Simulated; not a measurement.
Cost and result for the atomization energy of `C=[CH][Al]([OH])[OH]` (10 atoms, 9 bonds).

Z-matrix (Å, degrees):
```
C
C 1 1.334
H 1 1.088 2 122.3
H 1 1.088 2 122.8 3 180.0
Al 2 1.932 1 122.8 3 -0.1
H 2 1.090 1 116.7 3 -179.9
O 5 1.692 2 118.6 1 -178.3
O 5 1.696 2 123.5 1 1.6
H 7 0.956 5 122.8 2 179.9
H 8 0.954 5 125.1 2 0.1
```

The species carries charge 0 and has multiplicity 1. The structure was optimised at the PBE0-D4/def2-TZVP level. It is one conformer, not always the lowest. Program: an electronic-structure code. All runs use 4 threads of an Arm Neoverse V1 on a shared host. Times are those of one run each, without the atoms' runs, and a repeat can differ threefold. Electronic energies, without spin–orbit coupling; frozen cores. CCSD(T)/CBS adds CCSD(T) − MP2 in def2-TZVPP to the MP2 limit, and its time is that of the two runs behind it. T1 = 0.013. B3LYP takes the VWN-RPA correlation (the form of Gaussian; ORCA's B3LYP/G).

CCSD(T)/CBS is a level of theory with its own doubt, some kJ/mol a heavy atom from the limit and from the frozen cores, so smaller differences don't rank the functionals.

```csv
level,functions,wall time
PBE-D4/def2-TZVPP (with forces),236,2.2 s
PBE0-D4/def2-TZVPP,236,2.5 s
B3LYP-D4/def2-TZVPP (with forces),236,3.9 s
r2SCAN-D4/def2-TZVPP (with forces),236,4.5 s
B2PLYP/def2-TZVPP,236,4.7 s
ωB97X-V/def2-TZVPP,236,7 s
ωB97M-V/def2-TZVPP (with forces),236,10 s
MP2/def2-QZVPP,448,19 s
CCSD(T)/def2-TZVPP,236,110 s
CCSD(T)/CBS(def2),–,2.2 min
```

Question: What atomization energy does each give, and how far from CCSD(T)/CBS? (An estimate is asked.)

Answer: Computed: 
| level | atomization (kJ/mol) | difference from CCSD(T)/CBS | per bond |
| --- | --- | --- | --- |
| PBE-D4/def2-TZVPP (with forces) | 4117.0 | 51.9 | 5.8 |
| PBE0-D4/def2-TZVPP | 4025.0 | -40.1 | -4.5 |
| B3LYP-D4/def2-TZVPP (with forces) | 4035.8 | -29.3 | -3.3 |
| r2SCAN-D4/def2-TZVPP (with forces) | 4059.2 | -5.9 | -0.7 |
| B2PLYP/def2-TZVPP | 4012.5 | -52.6 | -5.8 |
| ωB97X-V/def2-TZVPP | 4041.1 | -24.0 | -2.7 |
| ωB97M-V/def2-TZVPP (with forces) | 4056.6 | -8.5 | -0.9 |
| MP2/def2-QZVPP | 4123.2 | 58.1 | 6.5 |
| CCSD(T)/def2-TZVPP | 3951.8 | -113.3 | -12.6 |
| CCSD(T)/CBS(def2) | 4065.1 | 0.0 | 0.0 |

From PBE to PBE0 (25 % exact exchange), in def2-TZVPP and without D4, the atomization energy moves by −89.4 kJ/mol: exact exchange takes away binding that semilocal exchange gives to molecules. In def2-TZVPP, CCSD(T) changes the Hartree–Fock value by +1021.0 kJ/mol (the triples alone add +64.4 kJ/mol) and MP2 changes it by +1124.7 kJ/mol; breaking electron pairs costs correlation energy, which Hartree–Fock lacks. The D4 term adds +27.5 kJ/mol with B3LYP and +14.5 kJ/mol with PBE0; it sums over pairs of atoms, weighted by their polarisabilities, and B3LYP, whose exchange is more repulsive, gets the larger term.
